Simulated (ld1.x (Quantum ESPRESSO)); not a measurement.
# francium (Fr), PAW: configuration errors across variants

| Property | Result |
| --- | --- |
| Element | Fr (Z = 87) |
| Generator | ld1.x (Quantum ESPRESSO) 7.5 |
| Type | PAW |
| Functional | LDA (PZ) |
| Relativity | scalar-relativistic |
| Frozen core | [Xe] 4f14 5d10 |
| Valence charge | 9 |
| Reference configuration | 6s2 6p6 6d0 7s1 7p0 |
| Partial waves | 6s (bound): rcut 2.25, rcutus 2.75 bohr; 7s (bound): rcut 2.25, rcutus 2.75 bohr; 6p (bound): rcut 3.35, rcutus 3.75 bohr; 7p (bound, empty): rcut 3.35, rcutus 3.75 bohr; 6d (bound, empty): rcut 3.80, rcutus 4.70 bohr; 6d channel at 3.6 Ry: rcut 3.80, rcutus 4.70 bohr |
| Local potential | all-electron potential smoothed inside 4.65 bohr (lloc = -1) |
| Core correction | Bessel-smoothed model core inside 2.80 bohr |
| Augmentation charge | BESSEL, radius 1.80 bohr |

All-electron excitation energies from the reference (eV): (1) 6s2 6p6 6d0 7s0 7p0 4.193; (2) 6s2 6p6 6d0 7s0.5 7p0 1.627; (3) 6s2 6p6 6d0 7s0 7p1 1.731.

On the changes marked as counting shells twice: ld1.x takes every shell without a wave as core, so the model core holds the marked electrons as well and exchange and correlation see them twice. This cancels in the reference configuration, but the file is broken for other ones, and its errors say nothing about a proper core correction.

The overlap operator is not positive definite (basis up to 400 Ry) in “local potential all-electron potential smoothed inside 2.45 bohr (lloc = -1)”, “local potential all-electron potential smoothed inside 3.00 bohr (lloc = -1)”. Such files are unfit for use, however small their errors in these radial tests.

2 further variants failed, have other tests or another functional or relativity, and are left out.

Errors AE − PS in meV (a dash: test not solved or not reliable):

| change | (1) | (2) | (3) | bound ghosts |
| --- | --- | --- | --- | --- |
| base | 0.0 | -0.1 | +1.4 | none |
| augmentation BESSEL, radius 2.40 bohr | +0.1 | 0.0 | +1.0 | none |
| local potential all-electron potential smoothed inside 2.45 bohr (lloc = -1) | +0.1 | 0.0 | +0.8 | not determined (overlap not positive) |
| type RRKJ; waves now 6s (bound): rc 2.75 bohr; 6p (bound): rc 3.75 bohr; 6d (bound): rc 4.70 bohr; local potential the d channel (7s counted twice) | -535 | -177 | -307 | none |
| waves 6d (bound): rcut 2.82, rcutus 2.98 bohr; 6d channel at 3.6 Ry: rcut 2.82, rcutus 2.98 bohr | 0.0 | -0.1 | +1.4 | none |
| local potential all-electron potential smoothed inside 3.00 bohr (lloc = -1) | 0.0 | -0.1 | +1.0 | not determined (overlap not positive) |
| wave 6d channel at 3.6 Ry: rcut 3.80, rcutus 4.70 bohr becomes 6d channel at -0.16 Ry: rcut 3.80, rcutus 4.70 bohr | 0.0 | -0.1 | +1.4 | none |
| waves 6p (bound): rcut 3.35, rcutus 4.70 bohr; 7p (bound): rcut 3.35, rcutus 4.70 bohr | – | – | – | none |

Task: Give the same row for: all radii but the core radius scaled by about 0.95 (s 2.60, p 3.56, d 4.46 bohr, rcut 2.14/3.18/3.60); local potential all-electron potential smoothed inside 4.40 bohr (lloc = -1); augmentation BESSEL, radius 1.70 bohr.

Result: -0.2, -0.1, +0.3; bound ghosts: none.

Timing: 9 timed runs behind this needed 1 to 2.1 s of wall time each (median 1.4 s), on one thread (processor not recorded).
